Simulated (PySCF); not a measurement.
Screening by computed properties: pick the candidate that meets the target.

Each SMILES stands for a single optimised conformer of the isolated species, non-relativistic unless stated. Electronic properties by PySCF.

The conformers computed, where there is a choice (atom-mapped SMILES and torsion angles):
- `[CH2:1]=[CH:2][c:3]1[cH:4][p:5][cH:6][cH:7][n:8]1`: C1–C2–C3–C4 180°
- `[O:1]=[S:2](=[O:3])([OH:4])[c:5]1[cH:6][cH:7][cH:8][o:9]1`: O1–S2–C5–C6 -131°, H–O4–S2–O1 -8°
- `[CH3:1][Si@@:2]([OH:3])([SH:4])[CH:5]=[O:6]`: C1–Si2–C5–O6 -38°, H–O3–Si2–C1 76°, H–S4–Si2–C1 62°
- `[O:1]=[S:2](=[O:3])([OH:4])[c:5]1[cH:6][cH:7][o:8][cH:9]1`: O1–S2–C5–C6 -159°, H–O4–S2–O1 132°
- `[CH2:1]=[P:2][c:3]1[cH:4][cH:5][cH:6][n:7][cH:8]1`: C1–P2–C3–C4 -45°
- `[CH2:1]=[CH:2][SiH2:3][CH:4]([SiH3:5])[SiH3:6]`: C1–C2–Si3–C4 109°, C2–Si3–C4–Si5 175°
- `[CH2:1]=[CH:2][CH2:3][SiH:4]([SiH3:5])[SiH3:6]`: C1–C2–C3–Si4 101°, C2–C3–Si4–Si5 175°

The conformers of `CC1=C(F)P(C)CC1` and `CCC1=C(F)CPC1` aren't listed.

**Question.** Wanted: lowest triplet excitation (Tamm–Dancoff) between 3 eV and 3.5 eV (TDA CAM-B3LYP/def2-SVPD) and electronic spatial extent ⟨r²⟩ about the centre of nuclear charge below 1240 bohr² (CAM-B3LYP/def2-SVPD), at GFN2-xTB geometries. Which candidate meets both?
A. `c1oc(cc1)S(=O)(O)=O`
B. `[Si@@](S)(C=O)(C)O`
C. `C=PC1=CC=CN=C1`
D. `O=S(=O)(O)c1ccoc1`
E. `C=CC1=NC=CP=C1`

**Answer.** E. Computed values:
```csv
species,lowest triplet excitation (Tamm–Dancoff),electronic spatial extent ⟨r²⟩ about the centre of nuclear charge
[Si@@](S)(C=O)(C)O,2.49 eV,933 bohr²
C=PC1=CC=CN=C1,2.76 eV,1149 bohr²
C=CC1=NC=CP=C1,3.09 eV,1134 bohr²
c1oc(cc1)S(=O)(O)=O,3.84 eV,1222 bohr²
O=S(=O)(O)c1ccoc1,4.02 eV,1249 bohr²
```

**Question.** Wanted: HOMO–LUMO gap above 8 eV (CAM-B3LYP/def2-SVPD) and static isotropic polarisability above 101 au (CAM-B3LYP/def2-SVPD), at GFN2-xTB geometries. Which candidate meets both?
A. `C=C[SiH2]C([SiH3])[SiH3]`
B. `C1C(=C(F)P(C)C1)C`
C. `C=Pc1cccnc1`
D. `C=Cc1cpccn1`

**Answer.** A. Computed values:
```csv
species,HOMO–LUMO gap,static isotropic polarisability
C=Cc1cpccn1,7.21 eV,102.9 au
C=Pc1cccnc1,7.54 eV,99.7 au
C1C(=C(F)P(C)C1)C,8.81 eV,94.0 au
C=C[SiH2]C([SiH3])[SiH3],9.83 eV,117.0 au
```

**Question.** Wanted: HOMO energy between -8.4 eV and -7.9 eV (CAM-B3LYP/def2-SVPD) and lowest singlet excitation above 5 eV (TDDFT CAM-B3LYP/def2-SVPD), at GFN2-xTB geometries. Which candidate meets both?
A. `S(=O)(c1ccco1)(O)=O`
B. `CC1=C(F)P(C)CC1`
C. `C=Cc1cpccn1`
D. `C=CC[SiH]([SiH3])[SiH3]`
E. `CCC1=C(F)CPC1`
F. `C=C[SiH2]C([SiH3])[SiH3]`

**Answer.** E. Computed values:
```
                 species  HOMO energy  lowest singlet excitation
C=C[SiH2]C([SiH3])[SiH3]     -9.24 eV                    6.64 eV
     S(=O)(c1ccco1)(O)=O     -8.98 eV                    5.94 eV
 C=CC[SiH]([SiH3])[SiH3]     -8.43 eV                    6.33 eV
             C=Cc1cpccn1     -8.32 eV                    4.11 eV
           CCC1=C(F)CPC1     -8.05 eV                    6.09 eV
         CC1=C(F)P(C)CC1     -7.74 eV                    5.84 eV
```

Timing: 9 timed runs behind this (TDDFT CAM-B3LYP/def2-SVPD; inputs of 12 to 18 atoms) needed 34 s to 2.7 min of wall time each (median 71 s), on one thread of Arm Neoverse N1 or Arm Neoverse V1 (where recorded). Some hosts were shared with other jobs.
